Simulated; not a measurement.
Program: an electronic-structure code. Geometries: PBE0-D4/def2-TZVP. ΔE: electronic, gas phase. CCSD(T)/CBS is the MP2 limit (def2-TZVPP, def2-QZVPP) plus CCSD(T) − MP2 in def2-TZVPP, frozen cores. DFT in def2-TZVPP. Each species was taken in one conformer, which may not be the lowest.

Reaction (redistribution): `C[Si](N)(F)Cl` + `CC[O][Al]([F])[F]` → `CCO[Si](C)(F)Cl` + `[NH2][Al]([F])[F]`

| level | ΔE (eV) |
| --- | --- |
| B2PLYP | -0.16 |
| SCS-MP2/def2-QZVPP | -0.17 |

**Question.** What does CCSD(T)/CBS give? (An estimate is asked.)

**Answer.** The program gave: -0.17 eV. The listed levels differ from it by 0.01, 0.00 eV.

Largest T1 diagnostic among the species: 0.012.

CCSD(T)/CBS has its own doubt, a few kJ/mol and more with outer-core shells, so smaller differences from it don't rank the levels.

Wall times of runs on species here: PBE0-D4/def2-TZVP vibrational analysis (3 runs), 30 s to 3.4 min each. They ran on 4 threads of Arm Neoverse V1 or Arm Neoverse V2 (where recorded). Some shared hosts; development build.
